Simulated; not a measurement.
All-electron atom: the thorium ion Th2+ in [Rn] 5f1 6d1. Method: Dirac Kohn-Sham, PBE, spin-unpolarised, spherical densities, point nucleus; open shells are shared between the two j in proportion to 2j + 1; speed of light set to 274.072 atomic units (2 times the physical value, a model run); computed with a radial shooting solver on a logarithmic mesh with Libxc functionals.

Spin-orbit splittings of the eigenvalues, e(l+1/2) - e(l-1/2), with zeta = 2 splitting/(2l+1) and mean radii in bohr:

shell	occ.	splitting (eV)	zeta (eV)	<r> j=l-1/2	<r> j=l+1/2
2p	6	672.6	448.4	0.05662	0.05888
3p	6	151.8	101.2	0.1612	0.1652
3d	10	39.46	15.78	0.1431	0.1444
4p	6	38.70	25.80	0.3659	0.3739
4d	10	9.106	3.643	0.3715	0.3741
4f	14	2.508	0.7164	0.3645	0.3659
5p	6	8.867	5.911	0.8014	0.8189
5d	10	1.686	0.6744	0.9224	0.9292
5f	1	0.1917	0.05476	1.474	1.483
6p	6	1.434	0.9560	1.916	1.964
6d	1	0.1591	0.06365	2.762	2.786

Run time: the run behind this needed 0.22 s (wall time) on one thread (processor not recorded).
